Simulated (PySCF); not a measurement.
## The electron affinity along the 6p block

Calculated with PySCF 2.14 from differences of total energies of unrestricted determinants, without spin-orbit coupling. Values in eV. The last column holds reference values (measured affinities from photodetachment; the arrow runs from anion to atom). Unmarked ones compare directly (S terms, centres of terms, or small fine structure); those marked * lie between the lowest fine-structure levels and include a spin-orbit shift.

| element | configurations | MP2 (valence) | SCS-MP2 (valence) | CCSD (valence) | CCSD(T) (valence) | LDA | r2SCAN | reference |
| --- | --- | --- | --- | --- | --- | --- | --- | --- |
| Tl (aug-cc-pVTZ-PP with ECP60MDF, ECP) | [Xe] 4f14 5d10 6s2 6p2 → [Xe] 4f14 5d10 6s2 6p1 | 0.243 | 0.155 | 0.280 | 0.307 | 0.597 | 0.476 | 0.320 * |
| Pb (aug-cc-pVTZ-PP with ECP60MDF, ECP) | [Xe] 4f14 5d10 6s2 6p3 → [Xe] 4f14 5d10 6s2 6p2 | 1.221 | 1.085 | 1.235 | 1.267 | 1.478 | 1.408 | 0.357 * |
| Bi (aug-cc-pVTZ-PP with ECP60MDF, ECP) | [Xe] 4f14 5d10 6s2 6p4 → [Xe] 4f14 5d10 6s2 6p3 | 0.492 | 0.545 | 0.594 | 0.647 | 1.123 | 0.783 | 0.942 * |
| Po (aug-cc-pVTZ-PP with ECP60MDF, ECP) | [Xe] 4f14 5d10 6s2 6p5 → [Xe] 4f14 5d10 6s2 6p4 | 1.692 | 1.694 | 1.708 | 1.771 | 2.211 | 1.868 | n/a |
| At (aug-cc-pVTZ-PP with ECP60MDF, ECP) | [Rn] → [Xe] 4f14 5d10 6s2 6p5 | 2.974 | 2.917 | 2.893 | 2.961 | 3.338 | 3.053 | 2.416 * |

The highest occupied level of the anion is positive for Tl⁻ at LDA, r2SCAN; Pb⁻ at LDA, r2SCAN; Bi⁻ at LDA, r2SCAN; Po⁻ at LDA, r2SCAN, so there the basis helps to hold the electron.

For Tl, Pb, Bi, Po a determinant mixes LS terms or the coupling is close to jj, so these rows are model values.

"Valence" correlates the outer s and p shells and, in groups 3 to 12 and the f block, the outer d or f shell, open or full, or the next shell where the ion has no valence electron left; the wider scheme adds the next inner shell.
